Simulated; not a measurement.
Two structures of CH₆FNOSi, singlet, reached by relaxing down either side of one saddle point (PBE0-D4/def2-TZVP). Energies are electronic, without zero-point energy. Basis: def2-TZVPP and def2-QZVPP; cores frozen in the correlated methods. Extrapolation: Hartree–Fock as exp(−7.88 √X), correlation as X^−2.97. First:

H1  (-0.806, -0.853, -1.864)
Si2  (0.289, -0.855, -0.874)
C3  (-0.004, 0.554, 0.427)
N4  (0.922, 1.523, 0.472)
O5  (-0.977, 0.581, 1.182)
H6  (-1.831, -0.645, 0.887)
F7  (-2.161, -1.470, 0.505)
H8  (1.566, -0.481, -1.551)
H9  (0.468, -2.144, -0.177)
H10  (1.719, 1.511, -0.138)
H11  (0.815, 2.278, 1.132)
(Å)

Second:

```xyz
11
angstrom
H -1.6998 -1.3131 -0.8298
Si 0.3543 -0.8737 -1.1017
C 0.1542 0.4040 0.3337
N 0.8972 1.4770 0.4931
O -0.8220 0.3204 1.1981
H -1.4555 -0.3799 0.9115
F -2.3906 -1.3430 -0.1298
H 1.5287 -0.1941 -1.7618
H 1.0569 -1.8719 -0.2147
H 1.7054 1.6027 -0.0899
H 0.6711 2.1717 1.1914
```

Problem. Which bonds change from the first to the second?

Solution. CH₅NOSi ([NH2][C]([O])[SiH3]) + HF → CH₅NOSi ([NH2][C]([OH])[SiH2]) + HF; bonds formed: H1–F7, O5–H6; bonds broken: H1–Si2, H6–F7.

Problem. Give the saddle point's structure and its height above each. (An estimate is asked for; the value comes from the calculation.)

Solution. The calculation gives: 159.1 kJ/mol above the first and 12.9 kJ/mol above the second (CCSD(T) at an estimated basis limit (MP2 extrapolated from triple and quadruple zeta, plus CCSD(T) − MP2 in triple zeta)).
H1  (-1.392, -1.456, -0.677)
Si2  (0.328, -1.006, -0.971)
C3  (0.069, 0.444, 0.337)
N4  (0.959, 1.367, 0.625)
O5  (-1.044, 0.532, 0.970)
H6  (-1.695, -0.212, 0.629)
F7  (-2.331, -1.261, -0.040)
H8  (0.993, -0.198, -2.052)
H9  (1.501, -1.655, -0.293)
H10  (1.855, 1.353, 0.171)
H11  (0.757, 2.092, 1.301)
(Å)

The T1 diagnostic stays at or below 0.017.

Labels in which every atom is bracketed show which atoms are joined, not bond orders.

For scale, one of the runs: CCSD(T)/def2-TZVPP, 250 basis functions, launched by `dft run in.yaml --threads 8 --pin off --events-out ev --progress --plain --max-ram 19148MiB`. Time: 25 s of wall clock on 8 CPU threads of an AMD EPYC 9R45; the host was shared. Peak host memory: 5.6 GiB.
